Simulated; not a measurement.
Reaction (redistribution): `C[CH](C)[AlH][Cl]` + `BO` → `C[CH](C)[AlH][OH]` + `BCl`

Calculated with an electronic-structure code (gas phase, PBE0-D4/def2-TZVP geometries, no zero-point term in ΔE). CCSD(T)/CBS adds triple-zeta CCSD(T) − MP2 to the extrapolated MP2 energy (def2 sets, frozen cores). This one scheme is used for every species. Functionals use def2-TZVPP. Each species was taken in one conformer, which may not be the lowest.

```csv
species,CAM-B3LYP-D4 energy (Eh)
`C[CH](C)[AlH][Cl]`,-821.85061
`BO`,-101.91099
`C[CH](C)[AlH][OH]`,-437.44727
`BCl`,-486.28373
```

**Question.** Work out ΔE.

**Answer.** ΔE = (-437.44727) + (-486.28373) − (-821.85061) − (-101.91099) = 0.03060 Eh = +0.83 eV. CCSD(T)/CBS gives +0.81 eV.

**Question.** What do rigid-rotor, harmonic-oscillator terms from PBE0-D4/def2-TZVP frequencies (298.15 K, 1 bar) make of the CCSD(T)/CBS value? (Estimate.)

**Answer.** The calculation gave: ΔZPE = -0.06 eV, ΔH = +0.75 eV, ΔS = -4 J/(mol·K), ΔG = +0.77 eV. Modes under 50 cm⁻¹ make the entropy rough.

Largest T1 diagnostic among the species: 0.014.

At CCSD(T), def2-SVP lies +0.13 eV from the extrapolated value and def2-TZVPP −0.01 eV. Leaving LDA and LC-ωPBE aside and taking each functional with its dispersion term where it has one, the values, not all of them listed here, spread over 0.07 eV, from BLYP-D4 to BHLYP-D4. LDA lies +0.03 eV from PBE without D4.

Wall times of runs on species here (4 to 14 atoms): BLYP-D4/def2-TZVPP single point (4 runs), 0.5 to 2.6 s each; CAM-B3LYP-D4/def2-TZVPP single point (4 runs), 0.6 to 4 s each; CCSD(T)/def2-SVP single point (4 runs), 0.25 to 6 s each; PBE0-D4/def2-TZVP vibrational analysis (4 runs), 3.1 s to 3.1 min each. They ran on 2 to 4 threads of AMD EPYC 7B13 (where recorded). Some hosts were shared, and the program was a development build.
